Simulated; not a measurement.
Input:

Input:
```yaml
crystal:
  periodic: [false, false, false]
  atoms:
    - {symbol: C, position_ang: [-1.66400561, -0.21726526, -0.15197177]}
    - {symbol: C, position_ang: [-1.27333461, 0.88594890, 0.77678420]}
    - {symbol: C, position_ang: [0.24284290, 1.02690266, 0.54897748]}
    - {symbol: C, position_ang: [0.70539390, -0.38286138, 0.14575971]}
    - {symbol: C, position_ang: [2.06223990, -0.42940678, -0.53994758]}
    - {symbol: C, position_ang: [-0.46616797, -0.90646875, -0.71271992]}
    - {symbol: H, position_ang: [-2.68555501, -0.48047759, -0.38740938]}
    - {symbol: H, position_ang: [-1.48044933, 0.61715892, 1.82416430]}
    - {symbol: H, position_ang: [-1.81994116, 1.81723455, 0.59667501]}
    - {symbol: H, position_ang: [0.77629543, 1.41196050, 1.41927289]}
    - {symbol: H, position_ang: [0.42806668, 1.71574042, -0.28140206]}
    - {symbol: H, position_ang: [0.74828307, -0.99385122, 1.05470689]}
    - {symbol: H, position_ang: [2.85020910, -0.04288695, 0.11028864]}
    - {symbol: H, position_ang: [2.05443593, 0.17497127, -1.45109398]}
    - {symbol: H, position_ang: [2.33261673, -1.45022636, -0.81926801]}
    - {symbol: H, position_ang: [-0.30256172, -0.63196309, -1.76800273]}
    - {symbol: H, position_ang: [-0.54321095, -1.99875702, -0.69922424]}
basis:
  gaussian:
    orbitals: cc-pVTZ
hamiltonian:
  xc: pbe
magnetization: {spin_polarized: true, initial_magnetization: 1}
correlation: {method: rpa, electrons: outside_noble_gas}
```

Predict the final energy.

-235.29190 Eh (RPA@PBE/cc-pVTZ). The basis has 334 functions.

It need not be the lowest isomer of its formula.
